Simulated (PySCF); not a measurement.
Species: (OMe)3Hf-S-SiH3, C₃H₁₂HfO₃SSi (singlet state).
Z-matrix (Å and degrees, PBE0-D3(BJ)/def2-SVP geometry), rows numbered from 1:
```
Hf
O   1  1.9208
C   2  1.3834  1  173.34
O   1  1.9233  2  110.76  3    49.04
C   4  1.3826  1  175.67  2   177.25
O   1  1.9221  2  111.41  3   -75.05
C   6  1.3829  1  176.95  2   138.13
S   1  2.4833  2  105.81  3   168.37
Si  8  2.1324  1   94.42  2   173.21
H   3  1.1042  2  111.15  1    85.58
H   3  1.1038  2  110.61  1  -154.62
H   3  1.1047  2  111.16  1   -34.85
H   5  1.1044  4  111.10  2   -67.35
H   5  1.1042  4  110.99 13   119.99
H   5  1.1047  4  111.00 13  -120.04
H   7  1.1042  6  111.10  2    31.97
H   7  1.1040  6  110.75 16  -119.88
H   7  1.1044  6  111.08 16   120.20
H   9  1.4927  8  110.64  1   134.12
H   9  1.5031  8  110.14  1    15.19
H   9  1.4937  8  111.71  1  -104.22
```

Theory: PBE0-D3(BJ)/def2-SVP geometry optimisation, gas phase, def2 core potentials past Kr in PySCF 2.14.0.

Take the most abundant isotopes and a rigid rotor. The values belong to one conformer.

**Question.** Give the principal moments of inertia and the rotational constants in cm⁻¹.

**Answer.** Ia = 616.61, Ib = 922.75, Ic = 934.31 u·Å²; 505379 MHz·u·Å²/I gives 819.6, 547.7 and 540.9 MHz, that is A = 0.02734, B = 0.01827, C = 0.01804 cm⁻¹.

**Question.** Classify the top.

**Answer.** A near-prolate asymmetric top; Ray's κ = -0.951.

**Question.** Is it planar, by Δ = Ic − Ia − Ib?

**Answer.** Not planar: Δ = Ic − Ia − Ib = -605.05 u·Å². For a rigid frame Δ = −2 Σ m c², so Σ m c² = 302.53 u·Å² lies off the ab plane: 42.43 from hydrogen and 260.10 from heavier atoms. The atom farthest from that plane is 3.37 Å away.

**Question.** Give the other two planar moments, Paa and Pbb, and the rms extents of the mass along the axes.

**Answer.** Paa = Σ m a² = (Ib + Ic − Ia)/2 = 620.23 and Pbb = Σ m b² = (Ia + Ic − Ib)/2 = 314.08 u·Å². With the mass M = 335.97 u, the rms extents √(P/M) along a, b and c are 1.36, 0.97, 0.95 Å.

**Question.** List the rotational levels J(Ka,Kc) to J = 2 (MHz).

**Answer.** Above 0(0,0):
J = 1: 1(0,1) 1089, 1(1,1) 1361, 1(1,0) 1367
J = 2: 2(0,2) 3266, 2(1,2) 3531, 2(1,1) 3551, 2(2,1) 4367, 2(2,0) 4367
The levels of one J sum to (2J + 1)J(J + 1)(A + B + C)/3.

**Question.** Which lines would a microwave search look for?

**Answer.** The dipole components are |μa| = 1.95 D, |μb| = 0.63 D, |μc| = 2.48 D. Intensities carry the squares of the components, which stand as 0.62 : 0.07 : 1.00 (a : b : c). Some lines, for components of 0.1 D or more:

```csv
type,branch,"J(Ka,Kc)",MHz,lower level (cm⁻¹)
c,Q,"2(2,1) ← 2(1,1)",816,0.118
b,Q,"2(2,0) ← 2(1,1)",816,0.118
b,Q,"2(2,1) ← 2(1,2)",836,0.118
a,R,"1(0,1) ← 0(0,0)",1089,0.000
b,R,"1(1,1) ← 0(0,0)",1361,0.000
c,R,"1(1,0) ← 0(0,0)",1367,0.000
b,R,"2(0,2) ← 1(1,1)",1905,0.045
a,R,"2(1,2) ← 1(1,1)",2170,0.045
a,R,"2(0,2) ← 1(0,1)",2177,0.036
a,R,"2(1,1) ← 1(1,0)",2184,0.046
b,R,"2(1,2) ← 1(0,1)",2442,0.036
c,R,"2(1,1) ← 1(0,1)",2463,0.036
b,R,"2(2,1) ← 1(1,0)",3000,0.046
c,R,"2(2,0) ← 1(1,0)",3000,0.046
c,R,"2(2,1) ← 1(1,1)",3007,0.045
b,R,"2(2,0) ← 1(1,1)",3007,0.045
```

**Question.** Estimate the classical rotational partition function at 10 K, 25 K and 500 K.

**Answer.** Point group C1, symmetry number σ = 1; q = (√π/σ)·√((kT/h)³/(ABC)), k/h = 20836.6 MHz/K: 10800 at 10 K, 42800 at 25 K, 3830000 at 500 K.

No PBE0-D3(BJ)/def2-SVP frequencies stand behind this structure, so it isn't proved a minimum. These are rigid-rotor constants of the computed structure; measured ground-state constants (B0) also hold zero-point vibration. A rigid rotor knows nothing of internal rotation, which can split or shift real lines.

The PBE0-D3(BJ)/def2-SVP geometry optimisation behind this (21 atoms in its input) took 8.9 min of wall time on one thread of Arm Neoverse V2, with a peak memory of 1.1 GiB. The host was shared, so the time is rough.
